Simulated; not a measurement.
(1) Predict a relaxed structure of Cu(THT)(vinyl) (C₆H₁₁CuS), charge 0, singlet, at PBE-D4/def2-SVP.

## Answers

(1) 
```xyz
19

Cu   -0.379   -1.462   -0.373
S    -0.765   -0.153    1.411
C    -1.362    1.392    0.537
C    -0.206    2.399    0.595
C     1.105    1.604    0.585
C     0.950    0.521    1.649
H    -2.279    1.745    1.047
H    -1.618    1.099   -0.499
H    -0.270    3.114   -0.251
H    -0.272    2.994    1.532
H     1.255    1.122   -0.406
H     1.987    2.246    0.790
H     1.660   -0.322    1.547
H     1.016    0.931    2.678
C    -0.018   -2.520   -1.888
C    -0.341   -3.827   -2.023
H     0.503   -2.072   -2.762
H    -0.859   -4.399   -1.231
H    -0.106   -4.410   -2.937
```
The metal has 2 neighbours: S 2.25 Å, C 1.88 Å. This is one stationary point.

The relaxation made no stability test and no search for a lower SCF solution.

Time and hardware: the PBE-D4/def2-SVP relaxation behind this (19 atoms in its input) took 21 s of wall time on 4 threads of Intel Xeon Platinum 8581C. The host was shared with other jobs. The program was a development build.
